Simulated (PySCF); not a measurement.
PySCF input file for Al(H)2(OH)(PH3) (AlH₆OP), SMILES P.[AlH2][OH] (of its parts, which are bonded in the computed structure), neutral, multiplicity 1, PBE0-D3(BJ)/def2-SVP. 

```python
import numpy as np
from pyscf import gto, scf, dft
from pyscf.geomopt import geometric_solver

mol = gto.M(
    atom='''
    Al   -0.82246708    0.01573747    0.68834039
    H    -0.70723066   -1.20833466    1.62112600
    H    -1.86959299   -0.01057594   -0.46805775
    O    -0.31720106    1.49437942    1.19717503
    H    -0.03906890    2.34162306    1.51489155
    P     0.85970032   -0.69908850   -1.06306594
    H     2.12650571   -1.06752351   -1.49716380
    H     0.59005924    0.08747697   -2.16906159
    H     0.23350325   -1.81596071   -1.58157061
    ''',
    basis='def2-SVP',
    charge=0,
    spin=0,
    max_memory=1600,
    verbose=3,
)
mf = dft.RKS(mol, xc='pbe0').density_fit(auxbasis='def2-universal-jkfit')
mf.disp = 'd3bj'
mf.grids.level = 3
mf.conv_tol = 1e-9
mf.max_cycle = 100
mf.kernel()
grad = mf.nuc_grad_method()
grad.grid_response = mol.nao <= 150
conv, mol_eq = geometric_solver.kernel(grad, convergence_set='GAU_TIGHT', maxsteps=100)
print(mol_eq.tostring(format='xyz'))
mf.reset(mol_eq)
mf.kernel()
```

Log of the run:

```
converged SCF energy = -662.056582850085
[banner and settings of the optimiser left out]
Geometry optimization cycle 1
Cartesian coordinates (Angstrom)
 Atom        New coordinates             dX        dY        dZ
  Al  -0.822467   0.015737   0.688340    0.000000  0.000000 -0.000000
   H  -0.707231  -1.208335   1.621126    0.000000  0.000000  0.000000
   H  -1.869593  -0.010576  -0.468058    0.000000  0.000000  0.000000
   O  -0.317201   1.494379   1.197175    0.000000  0.000000  0.000000
   H  -0.039069   2.341623   1.514892    0.000000  0.000000  0.000000
   P   0.859700  -0.699089  -1.063066    0.000000  0.000000  0.000000
   H   2.126506  -1.067524  -1.497164    0.000000  0.000000  0.000000
   H   0.590059   0.087477  -2.169062    0.000000  0.000000  0.000000
   H   0.233503  -1.815961  -1.581571    0.000000  0.000000  0.000000

WARN: Mole.unit (angstrom) is changed to Bohr

converged SCF energy = -662.056582850069
--------------- DFRKS_Scanner gradients ---------------
         x                y                z
0 Al     0.0035521781     0.0076344719    -0.0023913513
1 H    -0.0009001006     0.0116422464    -0.0097656043
2 H     0.0058612704     0.0014568213     0.0107292941
3 O    -0.0082244051    -0.0257738557    -0.0090597419
4 H     0.0007751733     0.0019711185    -0.0000264964
5 P     0.0046207447    -0.0037553815    -0.0040689376
6 H    -0.0178721896     0.0028080863    -0.0030455370
7 H     0.0030721248    -0.0122393388     0.0126438751
8 H     0.0091152040     0.0162558317     0.0049844993
----------------------------------------------
cycle 1: E = -662.05658285  dE = -662.057  norm(grad) = 0.0485624
Step    0 : Gradient = 1.619e-02/2.853e-02 (rms/max) Energy = -662.0565828501
Hessian Eigenvalues: 2.30000e-02 2.39068e-02 5.00000e-02 ... 2.33314e-01 4.36648e-01 5.84497e-01

Geometry optimization cycle 2
Cartesian coordinates (Angstrom)
 Atom        New coordinates             dX        dY        dZ
[...]
   O  -0.337311   1.773987   0.762951   -0.007630 -0.000363 -0.002213
   H   0.184915   2.036530   1.522243   -0.010963  0.001211 -0.000448
   P   0.711430  -0.808713  -1.125129    0.004931  0.001123  0.002885
   H   2.087319  -0.971889  -0.816825    0.004217  0.004564  0.007958
   H   0.858657  -0.121856  -2.357054    0.007772  0.000936  0.003118
   H   0.461253  -2.106943  -1.639671    0.009910  0.000292  0.002547
converged SCF energy = -662.070702177768
--------------- DFRKS_Scanner gradients ---------------
         x                y                z
0 Al     0.0000382565     0.0000031660     0.0000074007
1 H    -0.0000037039    -0.0000047329     0.0000015203
2 H    -0.0000013029    -0.0000033435    -0.0000155854
3 O    -0.0000586269    -0.0000294341    -0.0000777801
4 H     0.0000536028     0.0000263040     0.0000742638
5 P    -0.0000627323    -0.0000334632     0.0000057913
6 H     0.0000137749     0.0000070034    -0.0000033122
7 H     0.0000128123     0.0000106072    -0.0000063070
8 H     0.0000079195     0.0000238932     0.0000140088
----------------------------------------------
cycle 55: E = -662.070702178  dE = -4.08304e-08  norm(grad) = 0.000166556
Step   54 : Displace = 1.011e-04/1.349e-04 (rms/max) Trust = 3.000e-01 (=) Grad = 5.552e-05/1.018e-04 (rms/max) E (change) = -662.0707021778 (-4.083e-08) Quality = 1.777
Hessian Eigenvalues: 3.16855e-05 2.63980e-04 7.96601e-04 ... 3.03666e-01 3.62240e-01 6.76725e-01

Geometry optimization cycle 56
Cartesian coordinates (Angstrom)
 Atom        New coordinates             dX        dY        dZ
  Al  -0.988235   0.173605   0.564770   -0.013533 -0.005521 -0.015133
   H  -0.751956  -0.894774   1.734649   -0.020840  0.000625 -0.008005
   H  -2.204490   0.033693  -0.458158    0.001747 -0.019199 -0.031700
   O  -0.366583   1.774333   0.751046   -0.029272  0.000345 -0.011905
   H   0.142531   2.043737   1.516756   -0.042384  0.007207 -0.005487
   P   0.730652  -0.806008  -1.112478    0.019222  0.002705  0.012651
   H   2.103108  -0.956616  -0.783330    0.015790  0.015273  0.033496
   H   0.890249  -0.122173  -2.344529    0.031592 -0.000316  0.012525
   H   0.498931  -2.108062  -1.626113    0.037679 -0.001119  0.013558
converged SCF energy = -662.070702290091
--------------- DFRKS_Scanner gradients ---------------
         x                y                z
0 Al     0.0000169884    -0.0000081370     0.0000066633
1 H    -0.0000015648    -0.0000003957    -0.0000017825
2 H    -0.0000012371    -0.0000000566    -0.0000072837
3 O    -0.0000252631    -0.0000051861    -0.0000366300
4 H     0.0000235091     0.0000115135     0.0000346746
5 P    -0.0000236430    -0.0000184169     0.0000036137
6 H     0.0000011090     0.0000051153    -0.0000023858
7 H     0.0000065776     0.0000062864    -0.0000026728
8 H     0.0000035239     0.0000092771     0.0000058032
----------------------------------------------
cycle 56: E = -662.07070229  dE = -1.12323e-07  norm(grad) = 7.42996e-05
Step   55 : Displace = 4.146e-04/8.543e-04 (rms/max) Trust = 3.000e-01 (=) Grad = 2.477e-05/4.480e-05 (rms/max) E (change) = -662.0707022901 (-1.123e-07) Quality = 1.078
Hessian Eigenvalues: 3.50375e-05 2.57495e-04 7.94199e-04 ... 3.03615e-01 3.62732e-01 6.45421e-01

Geometry optimization cycle 57
Cartesian coordinates (Angstrom)
 Atom        New coordinates             dX        dY        dZ
  Al  -0.988444   0.174568   0.564193   -0.000210  0.000964 -0.000577
   H  -0.752483  -0.892873   1.734994   -0.000527  0.001901  0.000345
   H  -2.204442   0.033899  -0.458893    0.000048  0.000207 -0.000735
   O  -0.366705   1.775383   0.749400   -0.000122  0.001050 -0.001646
   H   0.142128   2.045395   1.515047   -0.000402  0.001658 -0.001709
   P   0.730955  -0.806906  -1.111690    0.000303 -0.000898  0.000789
   H   2.103209  -0.957970  -0.781906    0.000101 -0.001353  0.001423
   H   0.891279  -0.124415  -2.344377    0.001030 -0.002243  0.000152
   H   0.498710  -2.109348  -1.624154   -0.000221 -0.001286  0.001959
converged SCF energy = -662.070702301673
--------------- DFRKS_Scanner gradients ---------------
         x                y                z
0 Al     0.0000005384    -0.0000104895     0.0000009242
1 H     0.0000000194     0.0000013423    -0.0000012134
2 H     0.0000005382     0.0000006348    -0.0000009295
3 O    -0.0000062701     0.0000031231    -0.0000117393
4 H     0.0000080227     0.0000046412     0.0000121321
5 P    -0.0000068765    -0.0000045222    -0.0000012652
6 H     0.0000013706     0.0000013671    -0.0000005848
7 H     0.0000015956     0.0000008223     0.0000008862
8 H     0.0000010618     0.0000030808     0.0000017896
----------------------------------------------
cycle 57: E = -662.070702302  dE = -1.15815e-08  norm(grad) = 2.50446e-05
Step   56 : Displace = 2.896e-04/3.951e-04 (rms/max) Trust = 3.000e-01 (=) Grad = 8.348e-06/1.527e-05 (rms/max) E (change) = -662.0707023017 (-1.158e-08) Quality = 1.328
Hessian Eigenvalues: 3.54652e-05 2.02793e-04 8.00723e-04 ... 3.03612e-01 3.62034e-01 6.03697e-01

Geometry optimization cycle 58
Cartesian coordinates (Angstrom)
 Atom        New coordinates             dX        dY        dZ
  Al  -0.988071   0.175712   0.564285    0.000373  0.001144  0.000092
   H  -0.752238  -0.891119   1.735676    0.000245  0.001754  0.000682
   H  -2.204471   0.034976  -0.458300   -0.000029  0.001076  0.000593
   O  -0.365496   1.776323   0.748326    0.001209  0.000940 -0.001074
   H   0.143732   2.046540   1.513617    0.001604  0.001145 -0.001429
   P   0.730359  -0.807903  -1.111454   -0.000596 -0.000997  0.000236
   H   2.102596  -0.959702  -0.781958   -0.000613 -0.001732 -0.000051
   H   0.890763  -0.126507  -2.344735   -0.000516 -0.002092 -0.000358
   H   0.497035  -2.110587  -1.622845   -0.001675 -0.001238  0.001310
converged SCF energy = -662.070702304182
--------------- DFRKS_Scanner gradients ---------------
         x                y                z
0 Al    -0.0000034339    -0.0000052280    -0.0000008213
1 H     0.0000004072     0.0000012390    -0.0000005727
2 H     0.0000003333     0.0000004232     0.0000014604
3 O     0.0000021539     0.0000042386     0.0000018603
4 H    -0.0000009210    -0.0000005516    -0.0000013087
5 P     0.0000034703     0.0000017921    -0.0000009883
6 H    -0.0000009454    -0.0000001371    -0.0000000286
7 H    -0.0000008131    -0.0000006806     0.0000009013
8 H    -0.0000002512    -0.0000010955    -0.0000005025
----------------------------------------------
cycle 58: E = -662.070702304  dE = -2.50884e-09  norm(grad) = 9.68391e-06
Step   57 : Displace = 1.412e-04/2.049e-04 (rms/max) Trust = 3.000e-01 (=) Grad = 3.228e-06/6.309e-06 (rms/max) E (change) = -662.0707023042 (-2.509e-09) Quality = 1.186
Hessian Eigenvalues: 3.54226e-05 1.38798e-04 7.98713e-04 ... 3.03361e-01 3.50927e-01 6.34540e-01

Geometry optimization cycle 59
Cartesian coordinates (Angstrom)
 Atom        New coordinates             dX        dY        dZ
  Al  -0.987956   0.176317   0.564211    0.000115  0.000605 -0.000074
   H  -0.752337  -0.890086   1.736039   -0.000099  0.001033  0.000363
   H  -2.204423   0.035434  -0.458276    0.000048  0.000458  0.000023
   O  -0.364998   1.776851   0.747564    0.000499  0.000528 -0.000761
   H   0.144341   2.047265   1.512710    0.000609  0.000725 -0.000907
   P   0.730147  -0.808478  -1.111181   -0.000212 -0.000576  0.000273
   H   2.102364  -0.960522  -0.781711   -0.000232 -0.000820  0.000247
   H   0.890658  -0.127712  -2.344797   -0.000105 -0.001205 -0.000062
   H   0.496412  -2.111336  -1.621946   -0.000623 -0.000749  0.000898
converged SCF energy = -662.070702304795
--------------- DFRKS_Scanner gradients ---------------
         x                y                z
0 Al    -0.0000032341    -0.0000031042    -0.0000009310
1 H     0.0000005111     0.0000008352    -0.0000001172
2 H     0.0000001033     0.0000001636     0.0000012925
3 O     0.0000026563     0.0000032616     0.0000030369
4 H    -0.0000017330    -0.0000010449    -0.0000026166
5 P     0.0000039138     0.0000020921    -0.0000003367
6 H    -0.0000008810    -0.0000003309     0.0000000360
7 H    -0.0000009297    -0.0000006527     0.0000002247
8 H    -0.0000004067    -0.0000012197    -0.0000005886
----------------------------------------------
cycle 59: E = -662.070702305  dE = -6.13682e-10  norm(grad) = 9.24863e-06
Step   58 : Displace = 4.076e-05/5.400e-05 (rms/max) Trust = 3.000e-01 (=) Grad = 3.083e-06/5.188e-06 (rms/max) E (change) = -662.0707023048 (-6.137e-10) Quality = 1.496
Hessian Eigenvalues: 3.63401e-05 1.14923e-04 7.87872e-04 ... 3.03099e-01 3.40203e-01 6.33728e-01

Geometry optimization cycle 60
Cartesian coordinates (Angstrom)
 Atom        New coordinates             dX        dY        dZ
  Al  -0.988150   0.176572   0.563862   -0.000194  0.000255 -0.000349
   H  -0.752876  -0.889437   1.736121   -0.000539  0.000649  0.000082
   H  -2.204325   0.035334  -0.458930    0.000098 -0.000100 -0.000653
   O  -0.365244   1.777163   0.746830   -0.000246  0.000312 -0.000735
   H   0.143903   2.047849   1.512007   -0.000438  0.000584 -0.000703
   P   0.730383  -0.808793  -1.110737    0.000235 -0.000314  0.000444
   H   2.102525  -0.960680  -0.780883    0.000162 -0.000158  0.000828
   H   0.891179  -0.128442  -2.344545    0.000522 -0.000730  0.000252
   H   0.496812  -2.111832  -1.621112    0.000400 -0.000496  0.000834
converged SCF energy = -662.070702304935
--------------- DFRKS_Scanner gradients ---------------
         x                y                z
0 Al     0.0000007097     0.0000037131     0.0000004371
1 H     0.0000002284    -0.0000005454     0.0000004556
2 H    -0.0000003516    -0.0000003500     0.0000002295
3 O     0.0000018607    -0.0000007476     0.0000043430
4 H    -0.0000032066    -0.0000017269    -0.0000049534
5 P     0.0000020989     0.0000015726     0.0000003725
6 H    -0.0000006624    -0.0000000306    -0.0000000105
7 H    -0.0000005302    -0.0000002838    -0.0000001001
8 H    -0.0000001467    -0.0000016014    -0.0000007737
----------------------------------------------
cycle 60: E = -662.070702305  dE = -1.3938e-10  norm(grad) = 9.32924e-06
Step   59 : Displace = 2.960e-05/4.208e-05 (rms/max) Trust = 3.000e-01 (=) Grad = 3.110e-06/6.148e-06 (rms/max) E (change) = -662.0707023049 (-1.394e-10) Quality = 0.566
Hessian Eigenvalues: 3.63401e-05 1.14923e-04 7.87872e-04 ... 3.03099e-01 3.40203e-01 6.33728e-01
Converged! =D

9
XYZ from PySCF
Al         -0.98814988        0.17657183        0.56386157
H          -0.75287590       -0.88943686        1.73612150
H          -2.20432496        0.03533385       -0.45892964
O          -0.36524402        1.77716291        0.74682968
H           0.14390328        2.04784901        1.51200703
P           0.73038264       -0.80879259       -1.11073672
H           2.10252525       -0.96068039       -0.78088275
H           0.89117935       -0.12844183       -2.34454499
H           0.49681207       -2.11183233       -1.62111240
converged SCF energy = -662.070702305153
```

The calculation finished and met its thresholds.

Cost: about 4 core-minutes (a rough figure).
